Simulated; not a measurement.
Reaction (redistribution): `CC[Si]CC` + `OC[BH][AlH2]` → `CC[Si]O` + `CCC[BH][AlH2]`

Gas-phase electronic energies from the program, PBE0-D4/def2-TZVP geometries. CCSD(T)/CBS is the MP2 limit (def2-TZVPP, def2-QZVPP) plus CCSD(T) − MP2 in def2-TZVPP, frozen cores. DFT in def2-TZVPP. HSE06 is defined as in plane-wave codes. Each species was taken in one conformer, which may not be the lowest.

```
             level  ΔE (kJ/mol)  difference from CCSD(T)/CBS
       LDA (SPW92)       -209.7                          2.1
            PBE-D4       -202.1                          9.7
         revPBE-D4       -199.1                         12.7
           BLYP-D4       -205.5                          6.3
         r2SCAN-D4       -210.8                          1.0
            B97M-V       -214.7                         -2.9
           PBE0-D4       -204.7                          7.1
        r2SCANh-D4       -211.1                          0.7
        r2SCAN0-D4       -211.6                          0.2
          HSE06-D4       -204.4                          7.4
          BHLYP-D4       -211.6                          0.2
      CAM-B3LYP-D4       -212.7                         -0.9
           ωB97X-V       -208.8                          3.0
           ωB97M-V       -212.4                         -0.6
            B2PLYP       -212.8                         -1.0
          PBE-QIDH       -211.8                          0.0
            revPBE       -198.2                         13.6
              BLYP       -205.3                          6.5
            r2SCAN       -210.8                          1.0
              PBE0       -204.7                          7.1
           r2SCANh       -211.1                          0.7
           r2SCAN0       -211.6                          0.2
             HSE06       -204.3                          7.5
             BHLYP       -211.8                          0.0
         CAM-B3LYP       -212.6                         -0.8
           LC-ωPBE       -209.0                          2.8
RPA@PBE/def2-TZVPP       -207.0                          4.8
       HF/def2-SVP       -198.3                         13.5
      MP2/def2-SVP       -215.7                         -3.9
     CCSD/def2-SVP       -206.5                          5.3
  CCSD(T)/def2-SVP       -207.4                          4.4
     HF/def2-TZVPP       -209.9                          1.9
    MP2/def2-TZVPP       -218.4                         -6.6
   CCSD/def2-TZVPP       -210.9                          0.9
CCSD(T)/def2-TZVPP       -211.1                          0.7
     HF/def2-QZVPP       -210.5                          1.3
    MP2/def2-QZVPP       -219.0                         -7.2
SCS-MP2/def2-QZVPP       -215.8                         -4.0
      HF/CBS(def2)       -210.6                          1.2
    CCSD/CBS(def2)       -211.7                          0.1
       CCSD(T)/CBS       -211.8                            0
```

Question: What do rigid-rotor, harmonic-oscillator terms from PBE0-D4/def2-TZVP frequencies (298.15 K, 1 bar) make of the CCSD(T)/CBS value? (Estimate.)

Answer: The calculation gave: ΔZPE = +3.8 kJ/mol, ΔH = -210.2 kJ/mol, ΔS = -15 J/(mol·K), ΔG = -205.8 kJ/mol. Modes under 50 cm⁻¹ make the entropy rough.

Largest T1 diagnostic among the species: 0.013.

At CCSD(T), def2-SVP lies +4.4 kJ/mol from the extrapolated value and def2-TZVPP +0.7 kJ/mol. From BLYP to BHLYP (50 % exact exchange), in def2-TZVPP and without D4, ΔE moves by −6.5 kJ/mol.

CCSD(T)/CBS has its own doubt, a few kJ/mol and more with outer-core shells, so smaller differences from it don't rank the levels.

Wall times of runs on species here (10 to 15 atoms): revPBE-D4/def2-TZVPP single point (4 runs), 1.4 to 2.8 s each on 2 to 4 threads; BHLYP-D4/def2-TZVPP single point (4 runs), 1.6 to 4.3 s each on 2 to 4 threads; HSE06-D4/def2-TZVPP single point, 4.4 s on 4 threads; B3LYP-D4/def2-TZVPP single point (4 runs), 2.6 to 7 s each on 2 to 4 threads; wB97M-V/def2-TZVPP single point (4 runs), 6.5 to 17 s each on 2 to 4 threads; CCSD(T)/def2-TZVPP single point (4 runs), 47 s to 18 min each on 2 to 4 threads. The processor was Arm Neoverse V2 (where recorded). Some hosts were shared, so the times are rough. The program was a development build.
